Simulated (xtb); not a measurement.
CaF₂, charge +1, doublet, geometry from GFN2-xTB (such geometries of metal compounds can be far from the true shape) (a state made from the parent by changing its charge; the spin is typed, not shown lowest), atoms displaced at random by about 0.06 Å a coordinate; xtb with GFN2-xTB.

This input is right and runs as meant.

xtb was given this input:
```
$ xtb mol.xyz --gfn 2 --chrg 1 --uhf 1 --opt --json

# file mol.xyz
3

Ca     0.59212818    -0.07767892    -0.29897803
F     -0.99048214     1.24075626    -0.73863393
F     -0.57428794    -1.05569848     1.20877427
```

It converges to -9.40028 Eh.

Edit:
```diff
-$ xtb mol.xyz --gfn 2 --chrg 1 --uhf 1 --opt --json
+$ xtb mol.xyz --gfn 2 --chrg 1 --uhf 1 --opt --solvent --json
```

Question: What happens when this is run?

Answer: An option is misspelt. The program ignores the option; the run is otherwise unchanged.

Edit:
```diff
-$ xtb mol.xyz --gfn 2 --chrg 1 --uhf 1 --opt --json
+$ xtb mol.xyz --gfn 3 --chrg 1 --uhf 1 --opt --json
```

Question: What does the program do after this edit?

Answer: --gfn 3 names no method. The program accepts it and gives the same energy as the correct input, -9.40028 Eh, so here the slip does no harm.

Edit:
```diff
-$ xtb mol.xyz --gfn 2 --chrg 1 --uhf 1 --opt --json
+$ xtb mol.xyz --gfn 2 --chrg 1 --uhf 1 --opt --iterations 3 --json
```

Question: What happens when this is run?

Answer: --iterations 3 is too few SCF cycles. The run doesn't converge: `-1- scf: Self consistent charge iterator did not converge`.
